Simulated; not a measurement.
Pu43+, 51 electrons, occupied as [Kr] 4d10 4f5.

Method: Dirac Kohn-Sham, relativistic LDA (MacDonald-Vosko exchange, VWN5 correlation), spin-unpolarised, spherical densities, finite nucleus; open shells fill j = l - 1/2 first; Fermi nuclear charge, rms radius 5.8948 fm; computed with a radial shooting solver on a logarithmic mesh with Libxc functionals.

Energy parts (eV):
total: -774429.15
kinetic: 959717.69
electron-nucleus: -1913616.80
Hartree: 188588.64
exchange-correlation: -9118.67

Orbitals (lengths in bohr, moments of r in powers of bohr; r(max) is where P^2 peaks):
| orbital | occ. | eigenvalue (eV) | <1/r> | <r^2> | r(max) |
|---|---|---|---|---|---|
| 1s1/2 | 2 | -122714.8 | 126.5 | 0.0002491 | 0.007868 |
| 2s1/2 | 2 | -24590.94 | 32.16 | 0.003651 | 0.04724 |
| 2p1/2 | 2 | -23828.46 | 32.13 | 0.002501 | 0.03350 |
| 2p3/2 | 4 | -19634.52 | 23.29 | 0.003659 | 0.04264 |
| 3s1/2 | 2 | -7573.380 | 11.75 | 0.02340 | 0.1331 |
| 3p1/2 | 2 | -7222.850 | 11.66 | 0.02092 | 0.1229 |
| 3p3/2 | 4 | -6239.764 | 9.322 | 0.02681 | 0.1409 |
| 3d3/2 | 4 | -5683.086 | 9.219 | 0.02001 | 0.1080 |
| 3d5/2 | 6 | -5484.191 | 8.755 | 0.02156 | 0.1128 |
| 4s1/2 | 2 | -3128.167 | 5.298 | 0.10000 | 0.2894 |
| 4p1/2 | 2 | -2968.704 | 5.209 | 0.09811 | 0.2841 |
| 4p3/2 | 4 | -2676.076 | 4.408 | 0.1192 | 0.3154 |
| 4d3/2 | 4 | -2423.854 | 4.273 | 0.1130 | 0.2996 |
| 4d5/2 | 6 | -2366.545 | 4.114 | 0.1189 | 0.3081 |
| 4f5/2 | 5 | -2050.401 | 3.920 | 0.09963 | 0.2517 |
| 4f7/2 | 0 | -2033.363 | 3.861 | 0.1020 | 0.2551 |
| 5s1/2 | 0 | -1676.687 | 2.842 | 0.3190 | 0.5418 |
| 5p1/2 | 0 | -1602.355 | 2.783 | 0.3248 | 0.5452 |
| 5p3/2 | 0 | -1488.672 | 2.471 | 0.3758 | 0.5908 |

The highest occupied level is 4f5/2 at -2050.4 eV. The density falls to 0.001 e/bohr^3 at r = 0.94 bohr. For comparison, the ionisation energy in NIST's Atomic Spectra Database is 2070 eV (theoretical). In exact Kohn-Sham theory the highest level is minus the ionisation energy; the functional's error, spin-orbit coupling or QED terms that a run lacks, the filling of open shells and the uncertainty of a tabulated value can all part the two. The electron density at the nucleus is 7.101e+06 e/bohr^3.

Beside tabulated values, note that spin-unpolarised runs miss the spin-polarisation part of the exchange energy of open shells.

Run time: the calculation behind this needed 0.12 s (wall time) on one thread (processor not recorded).
